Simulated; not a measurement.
Pu6+, 88 electrons, occupied as [Rn] 5f1 7p1 (not the ground configuration). All-electron calculation, scalar-relativistic Kohn-Sham, r2SCAN, spin-polarised, spherical densities, finite nucleus; open shells are filled with parallel spins first (spin-orbit coupling, left out, can overturn this in heavy ions); meta-GGA in the generalised Kohn-Sham scheme; Fermi nuclear charge, rms radius 5.8948 fm. Program: a radial shooting solver on a logarithmic mesh with Libxc functionals. Some entries of the table are withheld. Estimate them.

orbital,occ.,eigenvalue (eV),<r^2> (bohr^2)
1s up,1,-122402.8,0.0002464
1s down,1,-122402.8,0.0002464
2s up,1,-23189.63,0.003669
2s down,1,-23189.63,0.003669
2p up,3,-19144.92,0.003317
2p down,3,-19144.91,0.003317
3s up,1,-5981.994,0.02347
3s down,1,-5981.782,0.02347
3p up,3,-4861.084,0.02538
3p down,3,-4860.861,0.02538
3d up,5,-3915.413,0.02120
3d down,5,-3915.241,0.02120
4s up,1,-1621.369,0.1078
4s down,1,-1621.250,0.1078
4p up,3,-1254.084,0.1263
4p down,3,-1253.996,0.1263
4d up,5,-892.8642,0.1376
4d down,5,-892.7570,0.1375
4f up,7,-514.9732,0.1351
4f down,7,-514.7743,0.1351
5s up,1,-435.0629,0.4555
5s down,1,-434.4072,0.4549
5p up,3,-319.6821,0.5747
5p down,3,-318.8101,0.5736
5d up,5,-198.6316,0.7723
5d down,5,-197.5483,0.7710
6s up,1,-129.6978,(1)
6s down,1,-128.8000,(2)
6p up,3,-96.6385,2.617
6p down,3,-96.0576,2.628
5f up,1,-84.9791,1.406
5f down,0,-83.7530,1.406
7p up,1,(3),(4)
7p down,0,(5),(6)

Answer. 
(1) 6s up <r^2> (bohr^2): 1.931
(2) 6s down <r^2> (bohr^2): 1.952
(3) 7p up eigenvalue (eV): -44.2756
(4) 7p up <r^2> (bohr^2): 10.07
(5) 7p down eigenvalue (eV): -40.2020
(6) 7p down <r^2> (bohr^2): 10.52

Cost: the calculation behind this took 0.24 s (wall time) on one thread (processor not recorded).
